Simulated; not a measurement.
Results of a calculation; reference values are marked as such.
Question: These are the eigenvalues of the occupied orbitals of an atom or ion with whole-number occupations (hartree). Code: a radial shooting solver on a logarithmic mesh with Libxc functionals. Model: scalar-relativistic Kohn-Sham, SCAN, spin-polarised, spherical densities, finite nucleus; meta-GGA in the generalised Kohn-Sham scheme; Fermi nuclear charge, rms radius of each element as measured or else 0.836 A^(1/3) + 0.57 fm.

1s down: -5113.478
1s up: -5113.478
2s up: -985.9351
2s down: -985.9340
2p up: -796.1326
2p down: -796.1316
3s up: -255.6729
3s down: -255.6601
3p up: -203.7009
3p down: -203.6859
3d up: -163.4652
3d down: -163.4515
4s up: -68.53946
4s down: -68.52879
4p up: -51.56703
4p down: -51.55788
4d up: -36.16817
4d down: -36.15690
4f up: -20.54764
4f down: -20.52934
5s up: -16.11242
5s down: -16.05612
5p up: -10.71678
5p down: -10.64614
5d up: -5.46702
5d down: -5.39165
6s up: -2.67469
6s down: -2.64274
6p up: -1.46151
6p down: -1.42584
5f up: -0.72967
5f down: -0.66552

Which element is it, and in what charge state? The configuration may be excited. Open shells, if any, are filled with parallel spins first.

Answer: Z = 99, einsteinium, charge +2: Es2+ in [Rn] 5f11. The list shows which subshells hold electrons but not how many an open one holds; the 1s level, -5113.5 hartree, gives Z - s = 101.1 by -(Z - s)^2/2, which with screening and relativity narrows Z to a few neighbours, and the depths of the outer levels then fix element, charge and occupations together.

The run behind this took 0.43 s of wall time on one thread (processor not recorded).
